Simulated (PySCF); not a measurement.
C2H10AlN, neutral, multiplicity 1.

```xyz
14

Al    -1.5339     0.0599     0.0000
H     -1.9622    -0.6607     1.3734
H     -1.9622    -0.6607    -1.3734
H     -1.4544     1.6672     0.0000
C      1.1366     0.1148    -1.2201
N      0.4870    -0.3728     0.0000
C      1.1366     0.1148     1.2201
H      2.2080    -0.1449    -1.2437
H      1.0328     1.2084    -1.2645
H      0.6336    -0.3127    -2.0976
H      0.5230    -1.3943     0.0000
H      2.2080    -0.1449     1.2437
H      1.0328     1.2084     1.2645
H      0.6336    -0.3127     2.0976
```

The structure is a stationary point at PBE0-D3(BJ)/def2-SVP. The structure was generated by enumeration; whether it is a known compound was not checked.

Level of theory: PBE/pcSseg-1 in PySCF. Non-relativistic, no solvent.

Computed absolute GIAO shielding of each atom: isotropic value and principal components (ppm):
```
atom  σ(iso)    σ11    σ22    σ33  span
----  ------  -----  -----  -----  ----
Al1    399.8  378.9  385.1  435.3  56.3
H2      27.1   23.9   26.2   31.1   7.3
H3      27.1   23.9   26.2   31.1   7.3
H4      27.2   24.5   26.6   30.7   6.2
C5     139.4  113.7  123.0  181.6  67.9
N6     213.6  193.5  204.1  243.3  49.8
C7     139.4  113.7  123.0  181.6  67.9
H8      29.0   25.0   26.6   35.4  10.4
H9      28.8   25.5   27.3   33.6   8.1
H10     28.2   23.8   26.6   34.1  10.3
H11     29.8   23.4   26.9   39.1  15.7
H12     29.0   25.0   26.6   35.4  10.4
H13     28.8   25.5   27.3   33.6   8.1
H14     28.2   23.8   26.6   34.1  10.3
```
